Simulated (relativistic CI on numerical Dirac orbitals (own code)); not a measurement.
Computed by Dirac-Coulomb-Breit CI, orbitals from a KLI potential per configuration, a model potential for QED, unscaled Slater integrals (own radial code, finite nucleus).

The strongest absorption lines from the ground level of an ion, among the configurations computed and to levels below about 231 eV (vacuum wavelength in Å, gf): 61.120 (15), 62.053 (2.7), 62.078 (4.6), 64.208 (0.64), 68.742 (0.65), 77.032 (1.2), 77.105 (0.92), 78.832 (1.1).

Question: Which ion is it?
A. Md30+
B. Bh36+
C. Md28+
D. Rf33+

Answer: A. Md30+ has 71 electrons and the ground level 5s²5p⁶5d³ ⁴F3/2; the strongest line goes to 5s²5p⁶5d²5f ²F°5/2. The pattern of lines fixes the number of electrons, and along that sequence the line energies rise steadily with the charge (about as its square where n changes within one kind of shell, about linearly where n is kept but much faster in heavy ions where fine structure, which grows about as Z⁴, sets the gap, and irregularly where shells cross), which fixes Z. Configurations outside the model, such as inner-shell arrays, can give stronger lines. At this charge energies of transitions that change n are usually good to better than 1 %, and those within a shell (Δn = 0) to a few per cent. Terms inside the open d or f shell come out 10 to 20 % too wide with unscaled integrals.

LS names give the leading component of a level, which can be under half, so a name can repeat, a term be missing and a line seem to break the LS rules.

Cost: the calculation behind this needed 4.7 s of wall time on one thread of Arm Neoverse N1. The host was shared with other jobs, which can slow a run.
